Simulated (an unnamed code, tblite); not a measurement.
Cost and result up the ladder for `CN(C)c1ccc(-c2ncccn2)nc1` (27 atoms). Total charge 0; singlet. Geometry: PBE-D4/def2-SVP.

The unnamed code on 6 threads of Intel Xeon 6975P-C on a shared host; xTB runs through tblite. Times are rough, summed over both states, and most runs start from the orbitals of an earlier one. PBE0-D4/def2-SVP serves as the yardstick here, not as an exact answer. The other state is a triplet.

The xTB rows come from tblite. HOMO above LUMO, or a gap near zero within one spin, warns that the state may not be the lowest or that an electron is smeared out.

xTB has no spin-polarisation term.

```json
{"level": "GFN2-xTB", "functions": "72", "wall time": "–", "vertical triplet (eV)": "2.52", "difference from PBE0-D4/def2-SVP (eV)": "-0.47", "remarks": "–"}
{"level": "GFN1-xTB", "functions": "84", "wall time": "–", "vertical triplet (eV)": "2.72", "difference from PBE0-D4/def2-SVP (eV)": "-0.26", "remarks": "–"}
{"level": "PBE-D4/def2-SVP", "functions": "270", "wall time": "7.4 s", "vertical triplet (eV)": "2.77", "difference from PBE0-D4/def2-SVP (eV)": "-0.21", "remarks": "gap within one spin near zero (triplet)"}
{"level": "PBE0-D4/def2-SVP", "functions": "270", "wall time": "13 s", "vertical triplet (eV)": "2.98", "difference from PBE0-D4/def2-SVP (eV)": "0.00", "remarks": "–"}
```
